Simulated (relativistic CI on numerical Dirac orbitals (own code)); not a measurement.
Electric-dipole transitions in Rn72+

Calculated at this level of theory: Dirac-Coulomb-Breit CI, orbitals from a KLI potential per configuration, model QED, unscaled Slater integrals (own radial code, finite nucleus).

Configuration list (outside the closed core [Ne]): 3s2 3p2, 3s2 3p 3d, 3s 3p3, 3s2 3d2, 3p4, 3s 3p2 3d, 3p2 3d2, 3s 3p 3d2, 3p3 3d, 3s2 3d 4s, 3s2 3d 4p, 3s2 3p 4s, 3s 3p 3d 4s, 3p3 4s, 3s 3p 3d 4p, 3s2 3p 4p. Levels of other configurations are missing.

```csv
λ vac (nm),Lower,Upper,A (s⁻¹),gf,Branching (%)
1.1731,3s2 3p2 3P_0 [1],3s2 3p 3d 3D°_1 [7],1.80e+13,1.12e+00,99.9
1.1760,3s2 3p 3d 3P°_2 [8],3s2 3d2 3P_2 [72],1.19e+13,1.23e+00,72.4
1.1762,3s2 3p2 3P_1 [2],3s2 3p 3d 3P°_1 [23],1.45e+13,9.03e-01,92.3
1.1772,3s 3p2 3d 3D_2 [11],3s 3p 3d2 3D°_2 [77],1.60e+13,1.66e+00,84.5
1.1800,3s2 3p 3d 3F°_3 [9],3s2 3d2 1G_4 [71],1.20e+13,2.26e+00,94.4
1.1827,3s 3p3 3D°_1 [5],3s 3p2 3d 3D_1 [44],1.69e+13,1.07e+00,86.8
1.1837,3s 3p2 3d 3D_3 [12],3s 3p 3d2 3F°_4 [97],1.23e+13,2.33e+00,94.2
1.1868,3s 3p3 3P°_2 [4],3s 3p2 3d 3D_2 [41],1.20e+13,1.27e+00,85.5
1.1868,3s 3p2 3d 3F_2 [13],3s 3p 3d2 3G°_3 [100],9.87e+12,1.46e+00,84.4
1.1876,3s2 3p2 1D_2 [3],3s2 3p 3d 3D°_2 [25],1.43e+13,1.51e+00,72.8
1.1933,3s 3p2 3d 3D_3 [12],3s 3p 3d2 5D°_3 [95],1.13e+13,1.69e+00,94.5
1.1934,3s2 3p 3d 3F°_3 [9],3s2 3d2 3F_3 [69],9.80e+12,1.46e+00,62.0
1.1997,3s 3p3 3P°_2 [4],3s 3p2 3d 3D_3 [38],7.33e+12,1.11e+00,84.1
1.1999,3s2 3p2 1D_2 [3],3s2 3p 3d 3F°_3 [22],8.06e+12,1.22e+00,100.0
1.2129,3s2 3p 3d 3D°_1 [7],3s2 3d2 3F_2 [46],1.81e+13,2.00e+00,68.6
1.2358,3s2 3p 3d 3F°_4 [26],3s 3p2 3d 3F_4 [141],1.11e+13,2.29e+00,70.8
1.2449,3s2 3p2 1D_2 [3],3s 3p3 3P°_1 [21],9.50e+12,6.62e-01,76.8
1.2457,3s2 3p 3d 3F°_2 [6],3s 3p2 3d 3G_3 [40],8.65e+12,1.41e+00,88.5
1.2480,3s2 3p 3d 3F°_3 [22],3s 3p2 3d 3F_3 [127],1.24e+13,2.02e+00,56.2
1.2782,3s2 3p 3d 3P°_2 [8],3s 3p2 3d 3D_3 [56],5.71e+12,9.79e-01,87.2
```

Terms are leading LS components. Brackets give the number of a level in order of energy, since labels repeat. The list gives strong lines, with weight on those to low levels, without lines whose two gauges differ by over a factor of 2.5, among the lowest 200 of 552 levels, so that lines to higher ones, which can be the strongest, are missing. Levels whose partners in the same complex of configurations lie outside the list can be far off, and so can their lines. Rates are taken at the computed energies, electric ones in the length gauge.

At this charge energies of transitions that change n are usually good to better than 1 %, and those within a shell (Δn = 0) to a few per cent.

From the table, what is the radiative lifetime of 3s2 3p 3d 3D°_1?

The listed rates from this level add up to about 1.80e+13 s⁻¹, 100 % of its decay; with all channels τ = 5.54e-14 s.

LS names give the leading component of a level, which can be under half, so a name can repeat, a term be missing and a line seem to break the LS rules.

The run behind this took 1.1 s (wall time) on one thread (processor not recorded).
